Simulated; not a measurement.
Valence configurations of neutral californium (all share [Rn]). Method: scalar-relativistic Kohn-Sham, PBE, spin-polarised, spherical densities, finite nucleus; open shells are filled with parallel spins first (spin-orbit coupling, left out, can overturn this in heavy ions); Fermi nuclear charge, rms radius 5.84 fm (estimated from 0.836 A^(1/3) + 0.57 fm); computed with a radial shooting solver on a logarithmic mesh with Libxc functionals. Energies are relative to 5f10 7s2; eigenvalues in eV for spin up.

| valence | E (eV) | moment (Bohr magnetons) | e(5f) | e(6d) | e(7p) | e(7s) |
|---|---|---|---|---|---|---|
| 5f10 7s2 | 0.000 | 4 | -5.060 | - | - | -4.054 |
| 5f10 6d1 7s1 | 2.480 | 6 | -4.635 | -1.096 | - | -4.337 |
| 5f9 7s2 7p1 | 4.494 | 6 | -12.218 | - | -2.171 | -6.299 |
| 5f10 7s1.5 7p0.5 | 1.393 | 5 | -5.928 | - | -1.479 | -4.804 |
| 5f9 6d1 7s2 | 3.157 | 6 | -9.496 | -2.167 | - | -4.922 |
| 5f10 6d0.5 7s1.5 | 1.355 | 5 | -4.861 | -1.033 | - | -4.223 |
| 5f8 6d2 7s2 | 8.669 | 8 | -13.870 | -3.269 | - | -5.503 |
| 5f11 7p1 | 4.982 | 4 | -2.397 | - | -1.586 | - |

NIST lists [Rn] 5f10 7s2 as the ground configuration; this level of theory agrees among the configurations tried. The energies are those of spherical high-spin densities, not of single terms. No valid solution was reached for [Rn] 5f11 7s1; [Rn] 5f12.

Time and hardware: 10 timed runs behind this (2 unconverged or failed) lasted 0.37 to 4.5 s of wall time each (median 0.4 s), on one thread (processor not recorded).
